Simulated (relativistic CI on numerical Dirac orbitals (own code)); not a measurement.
**Crystal-field levels of Md³⁺, 5f12**

Calculated by Dirac-Coulomb-Breit CI, KLI orbitals optimised for each configuration, QED by a radiative potential, valence Slater integrals scaled by 0.75, one configuration in a parametric crystal field (own radial code).

Field parameters in Wybourne normalisation; cubic f-shell fields have B⁴₄ = √(5/14) B⁴₀ and B⁶₄ = −√(7/2) B⁶₀. The field is a parameter set, without covalency.

S and J are read from ⟨S²⟩ = S(S + 1) and ⟨J²⟩ = J(J + 1) of each level; they are not fictitious spins.

Oh, B40 = -5720, B60 = 1160 cm⁻¹, the lowest 10 levels:

```
E (cm⁻¹)  Degeneracy  Irrep     S     J
     0.0           1     A2  0.98  5.99
     117           3     T2  0.98  5.95
     198           2      E  0.97  5.92
     998           1     A1  0.89  5.43
    1234           3     T1  0.95  5.78
    1538           3     T2  0.97  5.98
    3458           1     A1  0.80  4.72
    4043           3     T1  0.77  4.30
    4518           2      E  0.76  4.10
    5001           3     T2  0.76  4.07
```

Oh, B40 = 5700, B60 = 840 cm⁻¹, the lowest 16 levels:

| E (cm⁻¹) | Degeneracy | Irrep | S | J |
| --- | --- | --- | --- | --- |
| 0.0 | 1 | A1 | 0.97 | 5.85 |
| 423 | 3 | T1 | 0.97 | 5.91 |
| 840 | 3 | T2 | 0.97 | 5.95 |
| 1378 | 1 | A2 | 0.98 | 6.00 |
| 1972 | 3 | T2 | 0.97 | 5.97 |
| 2036 | 2 | E | 0.97 | 5.95 |
| 3677 | 3 | T2 | 0.73 | 4.10 |
| 4842 | 2 | E | 0.76 | 4.07 |
| 5123 | 3 | T1 | 0.76 | 4.13 |
| 5403 | 1 | A1 | 0.76 | 4.20 |
| 12892 | 2 | E | 0.66 | 2.39 |
| 14543 | 3 | T2 | 0.66 | 2.25 |
| 15784 | 3 | T1 | 0.99 | 4.95 |
| 16232 | 2 | E | 0.95 | 4.77 |
| 16796 | 3 | T2 | 0.98 | 4.86 |
| 17117 | 3 | T1 | 1.00 | 4.97 |

D3d, B20 = 1490, B40 = 980, B43 = 4260, B60 = 1040, B63 = 1140, B66 = -60 cm⁻¹, the lowest 10 levels:

```tsv
E (cm⁻¹)	Degeneracy	Irrep	S	J
0.0	1	A1	0.97	5.94
168	2	E	0.98	5.96
491	2	E	0.97	5.96
672	1	A2	0.98	5.97
1224	1	A1	0.95	5.81
1339	2	E	0.97	5.91
1379	1	A1	0.97	5.90
1408	1	A2	0.96	5.86
1569	2	E	0.97	5.97
3793	2	E	0.74	4.14
```

C2v, B20 = 70, B22 = 100, B40 = -690, B42 = 1390, B44 = -1820, B60 = -620, B62 = -940, B64 = 1420, B66 = -940 cm⁻¹, the lowest 16 levels:

```csv
E (cm⁻¹),Degeneracy,S,J
0.0,1,0.98,5.99
81.7,1,0.98,5.99
250,1,0.98,5.99
305,1,0.98,5.99
375,1,0.98,6.00
553,1,0.98,6.00
580,1,0.98,5.99
603,1,0.98,6.00
756,1,0.97,5.93
834,1,0.97,5.89
910,1,0.97,5.95
937,1,0.98,5.99
1121,1,0.97,5.98
3420,1,0.74,4.09
3597,1,0.74,4.02
3618,1,0.74,4.01
```

Oh, B40 = 5810, B60 = 1680 cm⁻¹, the lowest 10 levels:

```csv
E (cm⁻¹),Degeneracy,Irrep,S,J
0.0,1,A1,0.96,5.81
546,3,T1,0.97,5.90
972,3,T2,0.97,5.95
1234,1,A2,0.98,6.00
2335,3,T2,0.97,5.99
2368,2,E,0.97,5.97
3745,3,T2,0.73,4.06
5201,2,E,0.77,4.04
5348,3,T1,0.77,4.14
5479,1,A1,0.75,4.25
```

The next free-ion level lies 3158 cm⁻¹ above the lowest; the field splits the ground level into components whose J stays near 6 as long as their spread is small against that gap.

Levels of this model without a field, named by their leading LS term (the scale mimics covalency, so terms lie below those of the real free ion): 3H_6 0, 3F_4 3158, 1D_2 12779, 3H_5 15206, 3F_4 18671, 3F_3 19548, 3P_0 28510, 3P_2 28835 cm⁻¹.
